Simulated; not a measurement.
Species: Zn24+. Configuration: [He] 2s2 2p2. Method: Dirac Kohn-Sham, PBE, spin-unpolarised, spherical densities, finite nucleus; open shells are shared between the two j in proportion to 2j + 1; Fermi nuclear charge, rms radius 3.9283 fm; computed with a radial shooting solver on a logarithmic mesh with Libxc functionals.

Normalised radial functions P(r) = r R(r) (large component), r in bohr:

r,3s1/2,3p1/2
0.003585,0.1916,0.0086
0.004976,0.2525,0.0150
0.006908,0.3268,0.0263
0.009589,0.4121,0.0462
0.01321,0.4980,0.0798
0.01833,0.5712,0.1379
0.02545,0.5969,0.2323
0.03533,0.5269,0.3766
0.04904,0.3068,0.5757
0.06808,-0.0892,0.8056
0.09375,-0.5795,0.9781
0.1301,-0.9590,0.9383
0.1807,-0.8456,0.4827
0.2508,-0.0191,-0.4132
0.3482,1.1272,-1.3418
0.4794,1.6459,-1.6117
0.6656,1.1466,-1.0497
0.9239,0.3796,-0.3426
1.283,0.0501,-0.0461

3s1/2 (empty): eigenvalue -991.53 eV, 2 radial nodes at r = 0.0639, 0.252 bohr, <r> = 0.499 bohr, 90 % of the charge inside 0.721 bohr. 3p1/2 (empty): eigenvalue -962.55 eV, 1 radial node at r = 0.219 bohr, <r> = 0.473 bohr, 90 % of the charge inside 0.698 bohr.

Timing: the run behind this needed 0.06 s of wall time on one thread (processor not recorded).
